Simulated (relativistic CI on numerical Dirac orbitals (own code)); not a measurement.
## Sensitivity of the levels of No13+ to α and to the nuclear radius

Computed by Dirac-Coulomb-Breit CI, separate exchange-only KLI orbitals for each configuration, derivatives by finite differences, unscaled Slater integrals, QED left out (own radial code, finite nucleus).

CI space (outside the closed core [Xe] 4f14 5d10 6s2): 5f7.6p2. The list is cut by size and lacks configurations that can hold low levels.

With x = (α/α₀)² − 1 an excitation energy changes as ω = ω₀ + qx; K = 2q/ω₀ is the relative enhancement. Terms are leading LS components, so labels can repeat. The field-shift factor is F = δν/δ⟨r²⟩ for the transition from the lowest level.

Lowest level 5f7.6p2 10P°_7/2.

```csv
Level,ω₀ (cm⁻¹),q (cm⁻¹),K,F (GHz/fm²)
5f7.6p2 4H°_7/2,25732.6,-16590,-1.29,-0.355
5f7.6p2 6D°_5/2,38441.6,-2665,-0.139,4.04
5f7.6p2 6I°_7/2,41539.2,3306,0.159,5.97
5f7.6p2 6I°_9/2,41566.5,-5884,-0.283,3.81
5f7.6p2 6P°_3/2,45995.3,4161,0.181,7.41
5f7.6p2 6I°_17/2,47039.8,-2665,-0.113,6.3
5f7.6p2 6I°_11/2,49043.4,740.5,0.0302,6.79
5f7.6p2 6I°_13/2,51673.1,2082,0.0806,7.5
5f7.6p2 6I°_9/2,52636.5,5469,0.208,7.23
5f7.6p2 6I°_15/2,53628.4,7022,0.262,8.55
5f7.6p2 4D°_7/2,56285.8,2258,0.0802,7.74
5f7.6p2 4G°_5/2,59318.6,2378,0.0802,7.13
5f7.6p2 6G°_11/2,62363.5,2458,0.0788,6.71
5f7.6p2 6I°_7/2,63640.9,14530,0.456,10.8
5f7.6p2 4F°_9/2,64376.7,3344,0.104,8.82
5f7.6p2 6D°_5/2,65535.2,14180,0.433,11.2
5f7.6p2 6G°_3/2,66224.9,5133,0.155,8.28
5f7.6p2 6D°_1/2,66627.3,20720,0.622,12.8
5f7.6p2 4N°_17/2,67264.4,7367,0.219,11.4
5f7.6p2 6D°_3/2,67902.3,19770,0.582,12.7
5f7.6p2 4H°_13/2,68600.3,-897.6,-0.0262,7.14
5f7.6p2 4G°_11/2,69653.5,4364,0.125,10.2
5f7.6p2 6G°_13/2,71339.0,10240,0.287,10.9
```

At this charge energies of transitions that change n are usually good to better than 1 %, and those within a shell (Δn = 0) to a few per cent. Terms inside the open d or f shell come out 10 to 20 % too wide with unscaled integrals. Levels and lines within the n = 5 or 6 shells can be off by up to 10 % or somewhat more, and those that change n by about 2 %, since core polarisation is missing.
